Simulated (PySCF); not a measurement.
Isomers of C4H10FNSi2.

All values: PBE0/pcSseg-1 (PySCF) at GFN2-xTB geometries, gas phase, one conformer each.

(1) Rank by the highest Hirshfeld charge on any atom, lowest value first.
A. `[N:1]#[C:2][SiH2:3][SiH2:4][CH2:5][CH2:6][CH2:7][F:8]` with C2–Si3–Si4–C5 -9°, Si3–Si4–C5–C6 -85°, Si4–C5–C6–C7 64°, C5–C6–C7–F8 -68°
B. `[N:1]#[C:2][C:3]([SiH3:4])([SiH3:5])[CH2:6][CH2:7][F:8]` with C2–C3–C6–C7 63°, C3–C6–C7–F8 73°
C. `[F:1][SiH2:2][N:3]([CH2:4][SiH3:5])[C:6]1=[CH:7][CH2:8]1` with F1–Si2–N3–C4 23°, Si2–N3–C4–Si5 89°, Si2–N3–C6–C7 4°
D. `[F:1][SiH2:2][N:3]1[CH2:4][SiH2:5][C:6]12[CH2:7][CH2:8]2` with F1–Si2–N3–C4 35°
E. `[N:1]#[C:2][CH2:3][SiH2:4][CH2:5][C@H:6]([F:7])[SiH3:8]` with C2–C3–Si4–C5 57°, C3–Si4–C5–C6 82°, Si4–C5–C6–F7 -43°
F. `[F:1][SiH2:2][N:3]([CH2:4][SiH3:5])[CH:6]1[CH:7]=[CH:8]1` with F1–Si2–N3–C4 -30°, Si2–N3–C4–Si5 -95°, Si2–N3–C6–C7 -3°

(2) Rank by dipole moment, highest first.
A. `[N:1]#[C:2][CH2:3][SiH2:4][CH2:5][SiH2:6][CH2:7][F:8]` with C2–C3–Si4–C5 47°, C3–Si4–C5–Si6 48°, Si4–C5–Si6–C7 52°, C5–Si6–C7–F8 -65°
B. `[N:1]#[C:2][SiH2:3][SiH2:4][CH2:5][CH2:6][CH2:7][F:8]` with C2–Si3–Si4–C5 -9°, Si3–Si4–C5–C6 -85°, Si4–C5–C6–C7 64°, C5–C6–C7–F8 -68°
C. `[F:1][SiH2:2][N:3]([CH2:4][SiH3:5])[C:6]1=[CH:7][CH2:8]1` with F1–Si2–N3–C4 23°, Si2–N3–C4–Si5 89°, Si2–N3–C6–C7 4°
D. `[F:1][SiH2:2][N:3]([CH2:4][SiH3:5])[CH:6]1[CH:7]=[CH:8]1` with F1–Si2–N3–C4 -30°, Si2–N3–C4–Si5 -95°, Si2–N3–C6–C7 -3°
E. `[N:1]#[C:2][C:3]([SiH3:4])([SiH3:5])[CH2:6][CH2:7][F:8]` with C2–C3–C6–C7 63°, C3–C6–C7–F8 73°
F. `[F:1][Si@H:2]1[SiH2:3][CH2:4][N:5]1[CH:6]1[CH2:7][CH2:8]1` with C4–N5–C6–C7 -168°, F1–Si2–Si3–C4 112°, Si2–Si3–C4–N5 -7°, Si3–C4–N5–C6 176°, N5–C6–C7–C8 110°

(3) Rank by the highest IAO charge on any atom, highest value first.
A. `[CH2:1]=[CH:2]/[CH:3]=[CH:4]/[N:5]([SiH3:6])[SiH2:7][F:8]` with C1–C2–C3–C4 180°, C3–C4–N5–Si6 -1°, C4–N5–Si7–F8 9°
B. `[N:1]#[C:2][C:3]([SiH3:4])([SiH3:5])[CH2:6][CH2:7][F:8]` with C2–C3–C6–C7 63°, C3–C6–C7–F8 73°
C. `[N:1]#[C:2][SiH2:3][SiH2:4][CH2:5][CH2:6][CH2:7][F:8]` with C2–Si3–Si4–C5 -9°, Si3–Si4–C5–C6 -85°, Si4–C5–C6–C7 64°, C5–C6–C7–F8 -68°
D. `[N:1]#[C:2][CH2:3][SiH2:4][CH2:5][C@H:6]([F:7])[SiH3:8]` with C2–C3–Si4–C5 57°, C3–Si4–C5–C6 82°, Si4–C5–C6–F7 -43°
E. `[F:1][SiH2:2][N:3]([CH2:4][SiH3:5])[CH:6]1[CH:7]=[CH:8]1` with F1–Si2–N3–C4 -30°, Si2–N3–C4–Si5 -95°, Si2–N3–C6–C7 -3°
F. `[F:1][Si@H:2]1[SiH2:3][CH2:4][N:5]1[CH:6]1[CH2:7][CH2:8]1` with C4–N5–C6–C7 -168°, F1–Si2–Si3–C4 112°, Si2–Si3–C4–N5 -7°, Si3–C4–N5–C6 176°, N5–C6–C7–C8 110°

Answers

(1) A (+0.279 e), B (+0.329 e), E (+0.362 e), F (+0.427 e), D (+0.439 e), C (+0.473 e).

(2) A (3.94 D), E (3.46 D), B (3.04 D), D (2.30 D), F (2.02 D), C (0.27 D).

(3) A (+1.214 e), E (+1.185 e), F (+0.998 e), D (+0.789 e), B (+0.624 e), C (+0.465 e).

All values together:

```csv
SMILES,μ (D),HOMO (eV),LUMO (eV),lowest IAO charge (e),highest IAO charge (e),lowest Hirshfeld charge (e),highest Hirshfeld charge (e)
F[SiH2]N(C[SiH3])C1C=C1,2.30,-6.20,-0.64,-0.542 (F),+1.185 (Si),-0.203 (F),+0.427 (Si)
N#CC([SiH3])([SiH3])CCF,3.46,-8.39,-0.13,-0.513 (C),+0.624 (Si),-0.238 (N),+0.329 (Si)
N#CC[SiH2]C[C@H](F)[SiH3],4.05,-8.27,0.29,-0.579 (C),+0.789 (Si),-0.244 (N),+0.362 (Si)
F[SiH2]N(C[SiH3])C1=CC1,0.27,-5.90,0.07,-0.539 (F),+1.218 (Si),-0.196 (F),+0.473 (Si)
N#CC[SiH2]C[SiH2]CF,3.94,-8.59,0.36,-0.827 (C),+0.792 (Si),-0.245 (C),+0.359 (Si)
N#C[SiH2][SiH2]CCCF,3.04,-8.62,-0.74,-0.519 (C),+0.465 (Si),-0.203 (N),+0.279 (Si)
F[Si@H]1[SiH2]CN1C1CC1,2.02,-6.49,-0.22,-0.541 (F),+0.998 (Si),-0.219 (F),+0.357 (Si)
F[SiH2]N1C[SiH2]C12CC2,2.53,-6.12,-0.36,-0.544 (F),+1.185 (Si),-0.212 (F),+0.439 (Si)
C=C/C=C/N([SiH3])[SiH2]F,2.23,-5.87,-0.38,-0.733 (N),+1.214 (Si),-0.238 (N),+0.466 (Si)
```

Conformers: `[F:1][SiH2:2][N:3]([CH2:4][SiH3:5])[CH:6]1[CH:7]=[CH:8]1` with F1–Si2–N3–C4 -30°, Si2–N3–C4–Si5 -95°, Si2–N3–C6–C7 -3°; `[N:1]#[C:2][C:3]([SiH3:4])([SiH3:5])[CH2:6][CH2:7][F:8]` with C2–C3–C6–C7 63°, C3–C6–C7–F8 73°; `[N:1]#[C:2][CH2:3][SiH2:4][CH2:5][C@H:6]([F:7])[SiH3:8]` with C2–C3–Si4–C5 57°, C3–Si4–C5–C6 82°, Si4–C5–C6–F7 -43°; `[F:1][SiH2:2][N:3]([CH2:4][SiH3:5])[C:6]1=[CH:7][CH2:8]1` with F1–Si2–N3–C4 23°, Si2–N3–C4–Si5 89°, Si2–N3–C6–C7 4°; `[N:1]#[C:2][CH2:3][SiH2:4][CH2:5][SiH2:6][CH2:7][F:8]` with C2–C3–Si4–C5 47°, C3–Si4–C5–Si6 48°, Si4–C5–Si6–C7 52°, C5–Si6–C7–F8 -65°; `[N:1]#[C:2][SiH2:3][SiH2:4][CH2:5][CH2:6][CH2:7][F:8]` with C2–Si3–Si4–C5 -9°, Si3–Si4–C5–C6 -85°, Si4–C5–C6–C7 64°, C5–C6–C7–F8 -68°; `[F:1][Si@H:2]1[SiH2:3][CH2:4][N:5]1[CH:6]1[CH2:7][CH2:8]1` with C4–N5–C6–C7 -168°, F1–Si2–Si3–C4 112°, Si2–Si3–C4–N5 -7°, Si3–C4–N5–C6 176°, N5–C6–C7–C8 110°; `[F:1][SiH2:2][N:3]1[CH2:4][SiH2:5][C:6]12[CH2:7][CH2:8]2` with F1–Si2–N3–C4 35°; `[CH2:1]=[CH:2]/[CH:3]=[CH:4]/[N:5]([SiH3:6])[SiH2:7][F:8]` with C1–C2–C3–C4 180°, C3–C4–N5–Si6 -1°, C4–N5–Si7–F8 9°.

Run times: 9 timed runs behind this (PBE0/pcSseg-1 NMR shielding; inputs of 18 atoms) needed 35 to 74 s of wall time each (median 58 s), on one thread of various Arm Neoverse and Intel Xeon processors. The hosts were shared with other jobs, which can slow a run.
